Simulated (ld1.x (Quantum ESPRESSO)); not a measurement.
## Plane-wave convergence, RRKJ potential for phosphorus (P)

```json
{
 "Element": "P (Z = 15)",
 "Generator": "ld1.x (Quantum ESPRESSO) 7.5",
 "Type": "norm-conserving RRKJ (Kleinman–Bylander form)",
 "Functional": "LDA (PZ)",
 "Relativity": "scalar-relativistic",
 "Frozen core": "[He]",
 "Valence charge": "13",
 "Reference configuration": "2s2 2p6 3s1 3p4",
 "Partial waves": "2p (bound): rc 0.80 bohr; 3d channel at -0.15 Ry: rc 0.65 bohr; 2s (bound): rc 0.80 bohr",
 "Local potential": "the s channel",
 "Core correction": "none",
 "rho0": "0.02"
}
```

Occupied shells without a wave of their own: 3p, 3s. They enter only through the test configuration that unscreens the potential.

The pseudo-atom Hamiltonian at the reference potential is diagonalised in spherical Bessel functions j_l(qr) that vanish at 20 bohr, with q² up to the cutoff. All-electron valence levels (Ry): 2p -9.2594, 3p -0.4525, 2s -12.8348, 3s -1.0825.

Problem. How do the lowest levels (Ry) of each channel move with the cutoff, and are there ghosts?

Solution.

| cutoff (Ry) | p #1 | p #2 | p #3 | d #1 | d #2 | s #1 | s #2 | s #3 | f #1 | Σ f·Δε (mRy) |
| --- | --- | --- | --- | --- | --- | --- | --- | --- | --- | --- |
| 8 | -1.3010 | 0.0022 | 0.0833 | 0.0654 | 0.1411 | -7.9414 | -0.4586 | 0.0108 | 0.1155 | 60025.5 |
| 25 | -3.3722 | -0.0840 | 0.0537 | 0.0649 | 0.1383 | -11.9816 | -0.9414 | -0.0210 | 0.1155 | 38690.0 |
| 50 | -5.4648 | -0.1952 | 0.0421 | 0.0648 | 0.1373 | -12.8003 | -1.1181 | -0.0335 | 0.1155 | 23875.5 |
| 100 | -8.2165 | -0.3736 | 0.0322 | 0.0646 | 0.1362 | -12.8235 | -1.1343 | -0.0348 | 0.1155 | 6589.1 |
| 180 | -9.2307 | -0.4487 | 0.0290 | 0.0645 | 0.1361 | -12.8344 | -1.1349 | -0.0348 | 0.1155 | 181.5 |
| 400 | -9.2594 | -0.4507 | 0.0289 | 0.0645 | 0.1361 | -12.8348 | -1.1350 | -0.0348 | 0.1155 | 0.0 |

Result: no extra level below or beside the all-electron valence levels (p, d, s, f tested); 10 mRy is reached at 230 Ry and 1 mRy at over 300 Ry.

The potential misses its own reference levels by up to 0.7 eV. Its largest configuration-test error is +1765 meV.

Run time: the calculation behind this took 1.2 s of wall time on one thread (processor not recorded).
